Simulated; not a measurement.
Gas-phase electronic energies from the program, PBE0-D4/def2-TZVP geometries. CCSD(T)/CBS adds triple-zeta CCSD(T) − MP2 to the extrapolated MP2 energy (def2 sets, frozen cores). For Se outer-core shells are correlated without core-valence functions, which leaves a few kJ/mol of doubt a bond. Scalar relativity is left out up to krypton. One conformer a species, not always the lowest.

`FC(F)(F)COBCl` + `B[SeH]` → `ClBB[SeH]` + `OCC(F)(F)F`  (formal exchange of groups at a B–O bond)

`FC(F)(F)COBCl`:

Z-matrix (Å, degrees):
```
C
F 1 1.331
F 1 1.336 2 107.8
F 1 1.338 2 108.1 3 -116.5
C 1 1.515 2 112.2 3 123.0
O 5 1.402 1 110.0 2 -59.8
H 5 1.094 1 107.8 2 177.6
H 5 1.091 1 108.0 2 59.2
B 6 1.345 5 121.2 1 -106.9
Cl 9 1.745 6 118.0 5 177.9
H 9 1.194 6 122.1 5 -3.0
```

`B[SeH]`:

Cartesian coordinates in Å:
```
B -0.627 -0.042 0.107
Se 0.929 0.773 -0.613
H -0.557 -1.046 0.740
H -1.655 0.517 -0.119
H 1.910 -0.203 -0.114
```

`ClBB[SeH]`:

```xyz
7

Cl   -0.574   -1.594    1.977
B    -1.000   -0.621    0.587
B     0.201   -0.027   -0.402
Se    1.024    1.651   -0.031
H    -2.171   -0.458    0.410
H     0.570   -0.625   -1.368
H     1.950    1.673   -1.173
```

`OCC(F)(F)F`:

Z-matrix (Å, degrees):
```
C
C 1 1.515
O 1 1.395 2 112.2
H 1 1.091 2 107.8 3 -118.5
H 1 1.097 2 107.1 3 124.9
F 2 1.345 1 110.7 3 -58.4
F 2 1.332 1 112.6 3 61.7
F 2 1.338 1 110.5 3 -177.5
H 3 0.962 1 108.8 2 63.6
```

| species | HF/CBS(def2) energy (Eh) |
| --- | --- |
| `FC(F)(F)COBCl` | -935.20265 |
| `B[SeH]` | -2426.34466 |
| `ClBB[SeH]` | -2910.59581 |
| `OCC(F)(F)F` | -450.89161 |

Work out ΔE.

ΔE = (-2910.59581) + (-450.89161) − (-935.20265) − (-2426.34466) = 0.05989 Eh = +1.63 eV. CCSD(T)/CBS gives +1.49 eV.

Largest T1 diagnostic among the species: 0.014.

In def2-TZVPP, CCSD(T) changes the Hartree–Fock value by −0.09 eV (the triples alone add −0.00 eV) and MP2 changes it by −0.05 eV. From BLYP to BHLYP (50 % exact exchange), in def2-TZVPP and without D4, ΔE moves by +0.07 eV.

Wall times of runs on species here (5 to 11 atoms): PBE0-D4/def2-TZVPP single point (4 runs), 0.8 to 5.5 s each on 2 to 4 threads, plus one NVIDIA H100 GPU for one of the runs; PBE0-D4/def2-TZVP relaxation (4 runs), 7.5 to 62 s each on 2 to 4 threads, plus one NVIDIA H100 GPU for one of the runs; PBE0-D4/def2-TZVP vibrational analysis (3 runs), 31 s to 1.7 min each on 2 to 4 threads; CCSD(T)/def2-TZVPP single point (4 runs), 9.5 s to 2.6 min each on 2 to 4 threads, plus one NVIDIA H100 GPU for one of the runs. They ran on AMD EPYC 9R45 or Arm Neoverse V2 (where recorded). Some hosts and some GPUs were shared, and the program was a development build.
